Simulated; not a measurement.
`SCBCl` + H₂Te → `ClB[TeH]` + CH₃SH at 400 K and 1 bar (ligand exchange at a B–C bond).

Program: an electronic-structure code. Geometries: PBE0-D4/def2-TZVP. ΔE: electronic, gas phase. CBS: MP2 limit from def2 TZ/QZ plus the TZ coupled-cluster correction, frozen cores. This one scheme is used for every species. Elements past krypton have def2 core potentials. For Te outer-core shells are correlated without core-valence functions, which leaves a few kJ/mol of doubt a bond. One conformer a species, not always the lowest.

```csv
species,CCSD(T)/CBS energy (Eh),H − E (kJ/mol),S (J/(mol·K))
`SCBCl`,-922.83743,158.6,361.8
H₂Te,-268.91024,45.0,239.1
`ClB[TeH]`,-753.54186,75.6,322.8
CH₃SH,-438.22835,138.7,269.4
```

H − E and S are ideal-gas, rigid-rotor, harmonic terms from PBE0-D4/def2-TZVP, for one conformer and one mirror image of each species. 1 Eh = 2625.50 kJ/mol, R = 8.31446 J/(mol·K).

Task: By hand: ΔE, ΔH, ΔS and ΔG.

Result: ΔE = (-753.54186) + (-438.22835) − (-922.83743) − (-268.91024) = -0.02254 Eh = -59.2 kJ/mol. Δ(H − E) = 75.6 + 138.7 − 158.6 − 45.0 = 10.7, so ΔH = -48.5 kJ/mol. ΔS = 322.8 + 269.4 − 361.8 − 239.1 = -8.7 J/(mol·K). ΔG = -48.5 − 400 × (-8.7)/1000 = -45.0 kJ/mol.

Task: By hand: the equilibrium constant, and the temperature at which ΔG would vanish if ΔH and ΔS stayed fixed.

Result: log₁₀ K = −ΔG/(RT ln 10) = 5.9. ΔG = 0 at ΔH/ΔS = 5575 K, far beyond where these terms or the molecules hold.

The number of gas molecules stays the same, so ΔS is small and ΔH decides. A doubt of 5 kJ/mol in ΔE shifts log₁₀ K by 0.7 here. Other conformers and mirror images would add mixing entropy, several J/(mol·K) or more a flexible species. Modes under 60 cm⁻¹, often nearly free rotors, make the harmonic entropy too high. These are equilibria of isolated gas molecules and say nothing of rates. Largest T1 diagnostic: 0.014 (customary marks: 0.02 for closed shells, 0.045 for open ones).

Wall times of runs on species here (3 to 8 atoms): PBE0-D4/def2-TZVP relaxation (4 runs), 1.4 s to 2 min each; PBE0-D4/def2-TZVP vibrational analysis (4 runs), 1.5 s to 2.8 min each. They ran on 2 to 4 threads of various Arm Neoverse and Intel Xeon processors (where recorded). Some hosts were shared, and the program was a development build.
